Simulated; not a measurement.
Series [M(CO)6]n isoelectronic: PBE0-D4/def2-TZVP single points on relaxed structures, gas phase. Core potentials for Mo, W, no spin–orbit coupling. Binding counts from free atoms in the multiplicity of their measured ground term, without zero-point energy. Singlets are spin-restricted. Sets without diffuse functions give affinities that are too small. Names give formal oxidation states. A dash marks a value that wasn't run or was left out as unsound. The structures are stationary points that may keep the symmetry of their start. Remarks come from the PBE and PBE0 runs and from stability tests at other levels; not every state was tested. A HOMO above zero means that the electron is unbound at that level and held by the basis, or that self-interaction error raises the level; the energy of removing that electron tells which. HOMO above LUMO (over both spins in singlets and doublets, within one spin in higher multiplets; at PBE or PBE0), or a gap under 0.15 eV within one spin, warns that the state may not be the lowest or that an electron is smeared out.

```
         species  atoms    state            geometry  HOMO (eV)  LUMO (eV)  gap (eV)  vertical IE (eV)  vertical EA (eV)  binding per atom (eV)  lowest of the spins relaxed  point group (within 0.1 Å)                                                                                                                 remarks
  W(CO)6 (WC6O6)     13  singlet  r2SCAN-D4/def2-SVP      -7.22      -2.07      5.14              8.76              0.53                      –  singlet, of singlet/triplet                          Oh                                 HOMO above zero (-1 doublet), gap within one spin near zero at PBE or PBE0 (-1 doublet)
Mo(CO)6 (MoC6O6)     13  singlet     PBE-D4/def2-SVP      -7.39      -2.05      5.33              8.89              0.51                   5.94  singlet, of singlet/triplet                          Oh                                 HOMO above zero (-1 doublet), gap within one spin near zero at PBE or PBE0 (-1 doublet)
Cr(CO)6 (CrC6O6)     13  singlet     PBE-D4/def2-SVP      -7.60      -1.62      5.98              8.88              0.04                   5.70  singlet, of singlet/triplet                          Oh  restricted SCF unstable in HF, HOMO above zero (-1 doublet), gap within one spin near zero at PBE or PBE0 (-1 doublet)
```

The gap (eV) runs from 5.14 (W(CO)6) to 5.98 (Cr(CO)6). The vertical IE (eV) runs from 8.76 (W(CO)6) to 8.89 (Mo(CO)6). The vertical EA (eV) runs from 0.04 (Cr(CO)6) to 0.53 (W(CO)6).

Wall times with 13 atoms in the input, where recorded: r2SCAN-D4/def2-SVP relaxation, 12 s; PBE-D4/def2-SVP relaxation (2 runs), 13 to 14 s each; PBE0-D4/def2-TZVP single point (12 runs), 13 s to 5.2 min each. They ran on 4 threads of various Arm Neoverse and Intel Xeon processors. Launch command: `dft run in.yaml --threads 4 --pin off --events-out ev --progress --plain --max-ram 9574MiB`. Each time covers all that its run computed. The hosts were shared, so the times are rough. The program was a development build.
